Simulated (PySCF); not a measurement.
Species: ZrCp2Cl2, C10H10Cl2Zr (singlet state).
Geometry (PBE0-D3(BJ)/def2-SVP, Å), atoms numbered from 1 in this order:
```
atom  x, y, z in Å
Zr1    0.6810   -0.0345   -0.0011
C2    -1.3368    0.2296    1.4704
C3    -0.4124    1.2163    1.8785
C4     0.7017    0.5562    2.4630
C5     0.4722   -0.8304    2.3965
C6    -0.7783   -1.0409    1.7587
H7    -2.3079    0.4124    1.0140
H8    -0.5303    2.2941    1.7714
H9     1.5947    1.0416    2.8518
H10    1.1573   -1.6087    2.7253
H11   -1.2381   -2.0081    1.5571
C12   -1.2051   -0.6098   -1.5344
C13   -0.0575   -1.1840   -2.1211
C14    0.8047   -0.1335   -2.5214
C15    0.1736    1.0927   -2.2101
C16   -1.0589    0.8059   -1.5832
H17   -2.0600   -1.1542   -1.1355
H18    0.1519   -2.2479   -2.2135
H19    1.7914   -0.2507   -2.9665
H20    0.5899    2.0838   -2.3780
H21   -1.7817    1.5412   -1.2319
Cl22   2.3128    1.7415   -0.0075
Cl23   2.1932   -1.9228   -0.0041
```

The calculation used PBE0-D3(BJ)/def2-SVP geometry optimisation, gas phase, def2 core potentials past Kr (PySCF).

Problem. Which atoms are bound to Zr1, and at what distances?

Solution. 12 atoms: Cl22 2.412 Å, Cl23 2.419 Å, C16 2.497 Å, C6 2.498 Å, C12 2.498 Å, C3 2.509 Å, C2 2.511 Å, C13 2.522 Å, C14 2.525 Å, C15 2.531 Å, C4 2.534 Å, C5 2.535 Å. The nearest atom not counted as bound is H11, at 3.16 Å (others tie with it).

Problem. List the angles at Zr1, the widest 15.

Solution. 
```json
{"angle": "C4–Zr1–C14", "degrees": "168.3", "distance of the outer atoms (Å)": "5.03"}
{"angle": "C5–Zr1–C15", "degrees": "161.6", "distance of the outer atoms (Å)": "5.00"}
{"angle": "C5–Zr1–C14", "degrees": "159.3", "distance of the outer atoms (Å)": "4.98"}
{"angle": "C4–Zr1–C13", "degrees": "157.8", "distance of the outer atoms (Å)": "4.96"}
{"angle": "C3–Zr1–C14", "degrees": "142.1", "distance of the outer atoms (Å)": "4.76"}
{"angle": "C4–Zr1–C15", "degrees": "138.3", "distance of the outer atoms (Å)": "4.73"}
{"angle": "C3–Zr1–C13", "degrees": "136.8", "distance of the outer atoms (Å)": "4.68"}
{"angle": "C6–Zr1–C14", "degrees": "135.7", "distance of the outer atoms (Å)": "4.65"}
{"angle": "C16–Zr1–Cl23", "degrees": "134.2", "distance of the outer atoms (Å)": "4.53"}
{"angle": "C6–Zr1–Cl22", "degrees": "133.9", "distance of the outer atoms (Å)": "4.52"}
{"angle": "C12–Zr1–Cl22", "degrees": "132.8", "distance of the outer atoms (Å)": "4.50"}
{"angle": "C6–Zr1–C15", "degrees": "132.6", "distance of the outer atoms (Å)": "4.61"}
{"angle": "C3–Zr1–Cl23", "degrees": "131.5", "distance of the outer atoms (Å)": "4.49"}
{"angle": "C4–Zr1–C12", "degrees": "131.1", "distance of the outer atoms (Å)": "4.58"}
{"angle": "C5–Zr1–C16", "degrees": "130.4", "distance of the outer atoms (Å)": "4.57"}
```

Problem. Describe the arrangement about Zr1 in numbers.

Solution. Angles from 32.2° to 168.3°. Some of the bound atoms are bonded to each other. The Zr–C distances aren't all alike: 2.497 to 2.535 Å.

Problem. What are the other bond lengths?

Solution. C2–C3 and 4 like bonds 1.411 Å; C2–C6 and 4 like bonds 1.420 Å. (A selection.)

Problem. Give some angles away from the centre.

Solution. Zr1–C2–C3 73.6°, C3–C2–C6 108.0°, Zr1–C3–C4 74.6°, Zr1–C5–C6 72.2°.

Problem. What are the rotational constants (commonest isotopes, rigid rotor)?

Solution. A = 692.6, B = 569.5, C = 549.1 MHz: an asymmetric top.

Point group: near Cs, missed by 0.40 Å at most; the miss may be what the optimiser left on a soft mode. Charge 0, singlet. Whether it is a minimum is left open (no frequencies).

Time and hardware: the PBE0-D3(BJ)/def2-SVP geometry optimisation behind this (23 atoms in its input) took 12 min on 2 threads of Arm Neoverse V1, with a peak memory of 1.7 GiB. The host was shared, so the time is rough.
